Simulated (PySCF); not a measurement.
# TDDFT excited states: C4H16Al2P2

Compound: (Me2Al-mu-PH2)2, C4H16Al2P2.
Bonds: Al1–C2, Al1–C3, Al1–P4, Al1–P8, P4–Al5, Al5–C6, Al5–C7, Al5–P8. Hydrogens: H9, H10, H11 on C2; H12, H13, H14 on C3; H15, H16 on P4; H17, H18, H19 on C6; H20, H21, H22 on C7; H23, H24 on P8.

The calculation used TDDFT B3LYP/def2-SVPD, vertical, gas phase, core orbitals frozen in the response (PySCF 2.14.0, density-fitted response routines). The structure is a single PBE0-D3(BJ)/def2-SVP conformer in the gas phase; no vibrational or solvent corrections.

```
state  E (eV)  λ (nm)  ν̃ (cm⁻¹)       f  |μ| (D)     main configurations (H = HOMO, L = LUMO)
   S1    4.77   260.1      38450  0.0001     0.08                                    H→L (99%)
   S2    5.10   243.2      41110  0.0000     0.01                                  H-1→L (98%)
   S3    5.60   221.5      45140  0.0021     0.31                     H-2→L (52%), H→L+1 (40%)
   S4    5.63   220.0      45450   0.150     2.65                     H→L+1 (57%), H-2→L (37%)
   S5    5.67   218.8      45700  0.0016     0.27                     H-3→L (89%), H-2→L (10%)
   S6    5.98   207.2      48260  0.0000     0.01                   H-1→L+1 (51%), H→L+3 (44%)
   S7    6.07   204.2      48960  0.0001     0.06                                  H→L+2 (98%)
   S8    6.17   200.9      49780  0.0000     0.03                   H-1→L+1 (47%), H→L+3 (46%)
   S9    6.25   198.3      50420   0.097     2.02                                  H→L+4 (87%)
  S10    6.28   197.3      50680  0.0037     0.39                                H-2→L+1 (90%)
  S11    6.30   196.7      50840   0.066     1.66                                H-3→L+1 (91%)
  S12    6.55   189.4      52800   0.054     1.48                                H-1→L+2 (96%)
  S13    6.59   188.0      53180  0.0012     0.22    H-2→L+2 (38%), H-5→L (32%), H-3→L+4 (15%)
  S14    6.62   187.3      53380  0.0019     0.27                                  H-4→L (94%)
  S15    6.63   187.1      53460  0.0002     0.09  H-3→L+2 (60%), H-2→L+4 (17%), H-2→L+2 (11%)
```

Triplets (Tamm–Dancoff): T1 4.48 eV, H→L (97%); T2 4.85 eV, H-1→L (94%); T3 5.36 eV, H-2→L (68%), H→L+1 (27%); T4 5.38 eV, H-3→L (89%).

The lowest singlet comes at 260 nm (460 kJ/mol) in the ultraviolet; it is dark (f under 0.0005); its leading configuration is HOMO→LUMO (99%). The strongest level in the table is S4 at 5.63 eV (220 nm, f = 0.150). S14/S15 lie within about 0.01 eV of each other. Löwdin shares by element: HOMO phosphorus 38%, aluminium 19% (atoms not listed hold the other 43%); LUMO phosphorus 50%, aluminium 16% (atoms not listed hold the other 34%). The oscillator strengths of these states sum to 0.377; summed over the whole spectrum of an exact calculation they would give the number of electrons, 96 (Thomas–Reiche–Kuhn). Weighted by f, the mean energy of these states is 6.05 eV. The listed states span 1.86 eV, and the widest gap between neighbours is 0.50 eV (S2 to S3). Orbitals of the list HOMO-3 to LUMO+2 that lie within 0.01 eV of each other are written together with a slash and their weights summed (≥ marks a lower bound); for degenerate orbitals outside that list single weights are arbitrary. The window holds the lowest 15 singlets.

On AMD EPYC 9R45, 2 threads, on a shared host, this took 45 s wall, 1.8 min CPU (grids of density and orbitals included) and 1.9 GiB of memory at its peak.
